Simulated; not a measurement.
`C[N](C)[Cd][Cl]` + H₂S → `[SH][Cd][Cl]` + `CNC` at 400 K and 1 bar (ligand exchange at a Cd–N bond).

Computed with an electronic-structure code on PBE0-D4/def2-TZVP structures; ΔE is electronic, products minus reactants. CCSD(T)/CBS is the MP2 limit (def2-TZVPP, def2-QZVPP) plus CCSD(T) − MP2 in def2-TZVPP, frozen cores. This one scheme is used for every species. Elements past krypton have def2 core potentials. For Cd outer-core shells are correlated without core-valence functions, which leaves a few kJ/mol of doubt a bond. One conformer a species, not always the lowest.

```
          species  CCSD(T)/CBS energy (Eh)  H − E (kJ/mol)  S (J/(mol·K))
`C[N](C)[Cd][Cl]`               -761.93209           249.6          405.9
              H₂S               -398.97279            53.4          215.9
   `[SH][Cd][Cl]`              -1025.94547            48.5          335.8
            `CNC`               -135.00321           264.6          293.2
```

H − E and S are ideal-gas, rigid-rotor, harmonic terms from PBE0-D4/def2-TZVP, for one conformer and one mirror image of each species. 1 Eh = 2625.50 kJ/mol, R = 8.31446 J/(mol·K).

Q: By hand: ΔE, ΔH, ΔS and ΔG.

A: ΔE = (-1025.94547) + (-135.00321) − (-761.93209) − (-398.97279) = -0.04380 Eh = -115.0 kJ/mol. Δ(H − E) = 48.5 + 264.6 − 249.6 − 53.4 = 10.1, so ΔH = -104.9 kJ/mol. ΔS = 335.8 + 293.2 − 405.9 − 215.9 = 7.2 J/(mol·K). ΔG = -104.9 − 400 × (7.2)/1000 = -107.8 kJ/mol.

Q: By hand: the equilibrium constant, and the temperature at which ΔG would vanish if ΔH and ΔS stayed fixed.

A: log₁₀ K = −ΔG/(RT ln 10) = 14.1. ΔH and −TΔS have one sign here, so there is no such temperature.

The number of gas molecules stays the same, so ΔS is small and ΔH decides. A doubt of 5 kJ/mol in ΔE shifts log₁₀ K by 0.7 here. Other conformers and mirror images would add mixing entropy, several J/(mol·K) or more a flexible species. These are equilibria of isolated gas molecules and say nothing of rates. Largest T1 diagnostic: 0.014 (customary marks: 0.02 for closed shells, 0.045 for open ones).

ΔS is within the doubt of such terms, so its sign, and with it that verdict, could turn.

Wall times of runs on species here (3 to 11 atoms): PBE0-D4/def2-TZVPP single point (4 runs), 0.25 to 3.6 s each on 2 to 4 threads; CCSD(T)/def2-QZVPP single point, 8 s on 2 threads; PBE0-D4/def2-TZVP relaxation (4 runs), 0.6 to 22 s each on 2 to 4 threads; MP2/def2-QZVPP single point (3 runs), 4.7 to 24 s each on 2 to 4 threads; CCSD(T)/def2-TZVPP single point (4 runs), 0.3 s to 8.8 min each on 2 to 4 threads; PBE0-D4/def2-TZVP vibrational analysis (4 runs), 2.9 s to 2.6 min each on 2 to 4 threads. The processor was Arm Neoverse V2 (where recorded). Some hosts were shared, so the times are rough. The program was a development build.
